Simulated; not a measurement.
Spin states of [Li(OH)]+, started from a rough parent molecule geometry. Each multiplicity (2, 4) was relaxed separately from this start (or a copy with other small noise):

```xyz
3

Li    -0.8557    -0.7311    -0.7107
O      0.1329     0.1227     0.0830
H      0.7228     0.6084     0.6277
```

Charge 1. Energies are electronic, without zero-point terms. Only these multiplicities were tried. The multiplicity alone is fixed; the spatial state is the one that the search reached.

Results with B3LYP (VWN5)/def2-TZVP (unrestricted):

| state | ΔE (kcal/mol) | <S²> | point group | bonding | Hessian |
|---|---|---|---|---|---|
| doublet | 0.0 | 0.75 | Cs | same bonds | minimum |
| quartet | 119.6 | 3.75 | Cs | separated LiO + H (closest contact O···H 3.3 Å, total charge +1) | very flat minimum (lowest mode 19 cm⁻¹; its symmetry is not resolved) |

- doublet: distances Li1–O2 1.887 Å.
- quartet: distances Li1–O2 2.080 Å.

quartet: Which piece holds the charge and spin is not read from the run.
quartet: Distances between the pieces and their soft modes are only loosely converged.
